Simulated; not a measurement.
Relaxation of CH₆AlBClFGe (12 atoms, charge 0, multiplicity 1), to a largest force component of 0.015 eV/Å in at most 40 steps.

All numbers below come from RKS PBE0/def2-SVP.

```xyz
12
Properties=species:S:1:pos:R:3
B -0.443 -3.116 -0.102
Al 0.417 -1.246 -0.408
Cl 2.292 -1.118 -1.537
Ge -0.530 0.795 0.473
C 0.515 2.300 -0.002
F -2.199 1.006 -0.230
H -1.482 -3.130 0.486
H 0.043 -4.037 -0.550
H -0.722 0.694 2.060
H 1.566 2.177 0.398
H 0.592 2.307 -1.113
H 0.073 3.216 0.353
```

Question: Where does it end, and by what steps?

Answer: The run ended unconverged. The force dipped under the threshold on the way, but the program's further checks kept it going. After 39 steps the energy has fallen by 0.520 eV; H7 moved furthest, 1.71 Å.

```tsv
step	energy less start (eV)	largest force component (eV/Å)	accepted
0	0.0000	1.963	yes
2	-0.3675	0.286	yes
4	-0.3879	0.078	yes
6	-0.3914	0.088	yes
8	-0.3932	0.073	yes
10	-0.3944	0.564	no
12	-0.4119	0.142	yes
14	-0.4488	0.189	yes
16	-0.4872	0.386	yes
18	-0.5081	0.054	yes
20	-0.5090	0.094	yes
22	-0.5110	0.046	yes
24	-0.5116	0.014	yes
26	-0.5120	0.041	yes
28	-0.5125	0.054	yes
30	-0.5130	0.135	yes
32	-0.5144	0.040	yes
34	-0.5159	0.118	yes
36	-0.5176	0.075	yes
38	-0.5194	0.131	yes
39	-0.5202	0.102	yes
```

```xyz
12
Properties=species:S:1:pos:R:3
B -0.606 -3.186 -0.314
Al 0.465 -1.360 -0.343
Cl 2.336 -1.327 -1.359
Ge -0.224 0.796 0.697
C 0.415 2.443 -0.126
F -1.984 0.791 0.480
H -1.394 -3.492 -1.185
H -0.481 -3.991 0.585
H -0.032 0.885 2.235
H 1.496 2.551 0.056
H 0.240 2.434 -1.213
H -0.109 3.305 0.314
```

Run time: 5.6 min on 2 threads of Intel(R) Xeon(R) Platinum 8375C CPU @ 2.90GHz (Ice Lake), with other jobs on the host, peak memory 0.42 GiB.
